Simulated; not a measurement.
Db IX, 97 electrons, occupied as [Rn] 5f11. Calculated with a radial shooting solver on a logarithmic mesh with Libxc functionals: scalar-relativistic Kohn-Sham, PBEsol, spin-polarised, spherical densities, finite nucleus; open shells are filled with parallel spins first (spin-orbit coupling, left out, can overturn this in heavy ions); Fermi nuclear charge, rms radius 5.96 fm (estimated from 0.836 A^(1/3) + 0.57 fm).

Unscreened Slater integrals over Kohn-Sham orbitals (cm^-1). They are taken over the spin-up orbitals.

| integral | value |
|---|---|
| F0(5f,5f) | 238510 |
| F2(5f,5f) | 121880 |
| F4(5f,5f) | 81138 |
| F6(5f,5f) | 60214 |
| F0(5f,6p) | 179050 |
| F2(5f,6p) | 75962 |
| G2(5f,6p) | 39401 |
| G4(5f,6p) | 31213 |
| F0(5f,6s) | 204160 |
| G3(5f,6s) | 56402 |
| F0(6p,6p) | 155300 |
| F2(6p,6p) | 85946 |
| F0(6p,6s) | 167760 |
| G1(6p,6s) | 103120 |
| F0(6s,6s) | 185950 |

Derived for the open shells (J is the average intra-shell exchange parameter used in DFT+U). 5f: F4/F2 = 0.666, F6/F2 = 0.494, J = (286 F2 + 195 F4 + 250 F6)/6435 = 10210 cm^-1.

Cost: the run behind this took 0.31 s of wall time on one thread (processor not recorded).
